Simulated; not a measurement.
Isolated molecules relaxed with PBE0-D4/def2-TZVP; ΔE leaves out vibrations. CCSD(T)/CBS adds triple-zeta CCSD(T) − MP2 to the extrapolated MP2 energy (def2 sets, frozen cores). This one scheme is used for every species. Each species was taken in one conformer, which may not be the lowest.

Consider the ligand exchange at the Si–O bond: `OC(F)O[SiH2]F` + `BN` → `BN[SiH2]F` + `OC(O)F`.

```json
{"species": "`OC(F)O[SiH2]F`", "MP2/CBS(def2) energy (Eh)": "-679.51658"}
{"species": "`BN`", "MP2/CBS(def2) energy (Eh)": "-81.89980"}
{"species": "`BN[SiH2]F`", "MP2/CBS(def2) energy (Eh)": "-471.44140"}
{"species": "`OC(O)F`", "MP2/CBS(def2) energy (Eh)": "-289.95550"}
```

Q: Work out ΔE.

A: ΔE = (-471.44140) + (-289.95550) − (-679.51658) − (-81.89980) = 0.01948 Eh = +0.53 eV. CCSD(T)/CBS gives +0.53 eV.

Largest T1 diagnostic among the species: 0.012.

In def2-TZVPP, CCSD(T) changes the Hartree–Fock value by −0.04 eV (the triples alone add −0.00 eV) and MP2 changes it by −0.04 eV.

Wall-clock times of runs on species here: PBE0-D4/def2-TZVP vibrational analysis (3 runs), 9 to 92 s each. They ran on 2 threads of Arm Neoverse V1 or Arm Neoverse V2 (where recorded). Some shared hosts; development build.
